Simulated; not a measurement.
Reactions of `C=N[SiH](N)O`.

Isolated molecules relaxed with PBE0-D4/def2-TZVP; ΔE leaves out vibrations. CCSD(T)/CBS adds triple-zeta CCSD(T) − MP2 to the extrapolated MP2 energy (def2 sets, frozen cores). This one scheme is used for every species. DFT in def2-TZVPP. B3LYP here is the variant with VWN-RPA as its local correlation; programs differ in this. One conformer a species, not always the lowest.

```
                                                        reaction  CCSD(T)/CBS(def2) (kJ/mol)
       `C=N[SiH](N)O` + `N[SiH2]S` → `N[SiH2]S[SiH](N)O` + `C=N`                         -40
                 `C=N[SiH](N)O` + CH₃NH₂ → `NC[SiH](N)O` + `C=N`                           ?
                     `C=N[SiH](N)O` + H₂O → `N[SiH](O)O` + `C=N`                         -62
`C=N[SiH](N)O` + `N[SiH](N)F` → `N[Si@H](O)N[Si@@H](N)F` + `C=N`                         -35
```

**Question.** Fill in the missing values. (Estimate.)

**Answer.** Computed: `C=N[SiH](N)O` + CH₃NH₂ → `NC[SiH](N)O` + `C=N`: +54.5 kJ/mol.

Largest T1 diagnostic: 0.012, for `C=N[SiH](N)O`.

Wall times of runs on species here: PBE0-D4/def2-TZVP vibrational analysis (6 runs), 0.8 s to 1.8 min each. They ran on 2 threads of AMD EPYC 7R13 or Arm Neoverse V1 (where recorded). Some shared hosts; development build.
